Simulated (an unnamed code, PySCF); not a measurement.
Isomers of CH5BSi. Isolated molecules, 0 K electronic values unless said otherwise. One relaxed conformer stands for each flexible species; it need not be the lowest. Strings in code marks are SMILES.

Quantity: electronic energy of isomers of CH5BSi relative to `B=C[SiH3]`, in kcal/mol. The restricted reference of `B=[SiH]C`, `B[SiH]=C` and `CB=[SiH2]` is unstable towards unrestricted orbitals.

Level 1: frozen-core CCSDT(Q)/6-31g // B3LYP-D3(BJ)/def2-TZVP (unnamed code); this basis has no polarization functions, unlike those of the other levels, so differences from them mix basis and correlation effects
Level 2: PBE/cc-pVTZ // B3LYP-D3(BJ)/def2-TZVP (unnamed code)
Level 3: B3LYP/6-31G* // B3LYP-D3(BJ)/def2-TZVP (PySCF)
Level 4: frozen-core MP2/6-31G* // B3LYP-D3(BJ)/def2-TZVP (PySCF)

| species | level 2 | level 3 | level 4 |
|---|---|---|---|
| `B[SiH]=C` | 12.2 | 12.4 | 13.0 |
| `B=[SiH]C` | 25.5 | 26.9 | 29.0 |
| `B1C[SiH2]1` | 3.51 | 8.50 | 8.19 |
| `CB=[SiH2]` | 14.2 | 16.5 | 20.4 |
| `C=B[SiH3]` | 5.28 | 6.92 | 9.83 |

Problem. What does level 1 give for each?

Solution. 
- `B[SiH]=C`: 2.03
- `B=[SiH]C`: 17.0
- `B1C[SiH2]1`: 7.27
- `CB=[SiH2]`: 6.67
- `C=B[SiH3]`: 1.67
